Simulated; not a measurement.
Reactions of CH5FN2OSi, SMILES `N[SiH](F)N=CO`.

Calculated with an electronic-structure code (gas phase, PBE0-D4/def2-TZVP geometries, no zero-point term in ΔE). CCSD(T)/CBS is the MP2 limit (def2-TZVPP, def2-QZVPP) plus CCSD(T) − MP2 in def2-TZVPP, frozen cores. This one scheme is used for every species. Double bonds are as drawn, so ΔE can hold a change between cis and trans. For Br outer-core shells are correlated without core-valence functions, which leaves a few kJ/mol of doubt a bond. Scalar relativity is left out up to krypton. One conformer a species, not always the lowest.

```csv
reaction,CCSD/CBS(def2) (kJ/mol),CCSD(T)/CBS(def2) (kJ/mol)
`N[SiH](F)/N=C/O` + PH₃ → `N[SiH](F)P` + `N=CO`,49,47
`N[SiH](F)/N=C/O` + `N[SiH2]N` → `N[SiH2]N[SiH](N)F` + `N=CO`,-16,-17
`N[SiH](F)/N=C/O` + `N[SiH](N)Cl` → `N[Si@H](F)N[Si@@H](N)Cl` + `N=CO`,-10,-11
`N[SiH](F)/N=C/O` + HBr → `N[SiH](F)Br` + `N=CO`,-34,-33
```

Largest T1 diagnostic: 0.014, for `N=CO`.

Wall-clock times of runs on species here: PBE0-D4/def2-TZVP vibrational analysis (7 runs), 3.5 s to 3.6 min each. They ran on 2 threads of various AMD EPYC and Arm Neoverse processors (where recorded). Some shared hosts; development build.
